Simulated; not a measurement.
Results of a calculation; reference values are marked as such.
Tm+, configuration [Xe] 4f13 6s1.

Code: a radial shooting solver on a logarithmic mesh with Libxc functionals. Model: Dirac Kohn-Sham, LDA (Slater exchange, Perdew-Wang correlation), spin-unpolarised, spherical densities, finite nucleus; open shells fill j = l - 1/2 first; Fermi nuclear charge, rms radius 5.2256 fm.

Energy parts (hartree):
part                       energy
total                 -13572.0026
kinetic                15020.5888
electron-nucleus      -33629.8526
Hartree                 5315.4426
exchange-correlation    -278.1814

Orbitals (lengths in bohr, moments of r in powers of bohr; r(max) is where P^2 peaks; r(90%) holds 90 % of the orbital's charge):
| orbital | occ. | eigenvalue (hartree) | r(max) | r(90%) | <r> | <1/r> | small-component weight |
|---|---|---|---|---|---|---|---|
| 1s1/2 | 2 | -2173.982 | 0.01262 | 0.0363 | 0.02003 | 79.00 | 6.68e-02 |
| 2s1/2 | 2 | -366.8349 | 0.07213 | 0.131 | 0.08436 | 19.04 | 1.49e-02 |
| 2p1/2 | 2 | -349.8426 | 0.05404 | 0.116 | 0.07010 | 19.02 | 1.50e-02 |
| 2p3/2 | 4 | -313.8632 | 0.06036 | 0.126 | 0.07749 | 16.42 | 1.38e-02 |
| 3s1/2 | 2 | -82.60986 | 0.2037 | 0.324 | 0.2207 | 6.971 | 4.83e-03 |
| 3p1/2 | 2 | -75.10244 | 0.1913 | 0.316 | 0.2104 | 6.892 | 4.78e-03 |
| 3p3/2 | 4 | -67.50778 | 0.2045 | 0.336 | 0.2243 | 6.223 | 4.42e-03 |
| 3d3/2 | 4 | -54.63109 | 0.1610 | 0.308 | 0.1974 | 6.113 | 4.30e-03 |
| 3d5/2 | 6 | -52.96962 | 0.1647 | 0.313 | 0.2017 | 5.950 | 4.20e-03 |
| 4s1/2 | 2 | -16.44716 | 0.4649 | 0.717 | 0.4981 | 2.921 | 1.56e-03 |
| 4p1/2 | 2 | -13.42693 | 0.4664 | 0.738 | 0.5063 | 2.813 | 1.48e-03 |
| 4p3/2 | 4 | -11.70526 | 0.4947 | 0.785 | 0.5385 | 2.579 | 1.34e-03 |
| 4d3/2 | 4 | -6.72204 | 0.4961 | 0.851 | 0.5654 | 2.357 | 1.16e-03 |
| 4d5/2 | 6 | -6.40885 | 0.5053 | 0.869 | 0.5769 | 2.299 | 1.12e-03 |
| 5s1/2 | 2 | -2.21335 | 1.091 | 1.78 | 1.231 | 1.087 | 3.14e-04 |
| 5p1/2 | 2 | -1.39560 | 1.191 | 2.06 | 1.391 | 0.9502 | 2.44e-04 |
| 5p3/2 | 4 | -1.18327 | 1.282 | 2.24 | 1.508 | 0.8660 | 2.08e-04 |
| 4f5/2 | 6 | -0.39295 | 0.4923 | 1.39 | 0.7944 | 1.706 | 6.74e-04 |
| 4f7/2 | 7 | -0.34888 | 0.4979 | 1.44 | 0.8168 | 1.673 | 6.54e-04 |
| 6s1/2 | 1 | -0.34689 | 3.081 | 5.16 | 3.542 | 0.3551 | 3.81e-05 |

The highest occupied level is 6s1/2 at -9.439 eV. Summed over all electrons, <r^2> = 51.38 bohr^2, which gives a Langevin (diamagnetic) susceptibility term of -40.7 x 10^-6 cm^3/mol. The electron density at the nucleus is 9.458e+05 e/bohr^3. For comparison, the ionisation energy in NIST's Atomic Spectra Database is 12.07 eV (semi-empirical). In exact Kohn-Sham theory the highest level is minus the ionisation energy, but local and semilocal functionals leave it too shallow, through self-interaction and a potential that decays too fast; potentials with the right tail come closer.

Beside tabulated values, note that spin-unpolarised runs miss the spin-polarisation part of the exchange energy of open shells.

The run behind this took 0.17 s of wall time on one thread (processor not recorded).
